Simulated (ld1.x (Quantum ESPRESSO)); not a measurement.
**Reading a pseudo-wave (Pu (Z = 94))**

Columns: radius, all-electron u(r) and pseudo u(r) of the 6s shell (level -75.38 eV) of plutonium in the configuration [Xe] 4f14 5d10 5f5 6s2 6p6 6d0 7s0 7p0; PBE, scalar-relativistic, TM scheme, ld1.x (Quantum ESPRESSO) 7.5.

```
r (bohr)  all-electron   pseudo
   0.163       -0.0470  -0.1436
   0.325       -0.1122  -0.2855
   0.488        0.5548  -0.4265
   0.650        0.3389  -0.5628
   0.813       -0.2453  -0.6913
   0.975       -0.7196  -0.8014
   1.138       -0.9689  -0.8811
   1.300       -1.0286  -0.9143
   1.463       -0.9708  -0.8920
   1.625       -0.8543  -0.8173
   1.788       -0.7171  -0.7057
   1.950       -0.5833  -0.5814
   2.113       -0.4626  -0.4625
   2.275       -0.3607  -0.3607
   2.438       -0.2769  -0.2769
   2.600       -0.2105  -0.2105
   2.763       -0.1583  -0.1583
   2.925       -0.1185  -0.1185
   3.088       -0.0879  -0.0879
   3.250       -0.0650  -0.0650
   3.413       -0.0478  -0.0478
   3.575       -0.0350  -0.0350
   3.738       -0.0255  -0.0255
   3.900       -0.0185  -0.0185
   4.063       -0.0134  -0.0134
   4.225       -0.0097  -0.0097
```

**Question.** How many radial nodes do the two functions have?

**Answer.** The all-electron 6s function has n − l − 1 = 5 (the table is too coarse to show those close to the nucleus); the pseudo-wave has 0, since the states of the same l below it are removed with the core.

**Question.** At about which radius was the pseudo-wave matched?

**Answer.** 2.30 bohr. The columns agree to 0.0005 from 2.11 bohr on; several derivatives are matched, so the curves merge somewhat inside the radius.

**Question.** Is the pseudo-wave norm-conserving?

**Answer.** Yes: the TM scheme keeps the norm inside the radius equal to the all-electron one, which fixes the energy derivative of the logarithmic derivative at the level.

Run time: the calculation behind this took 2.2 s on one thread (processor not recorded).
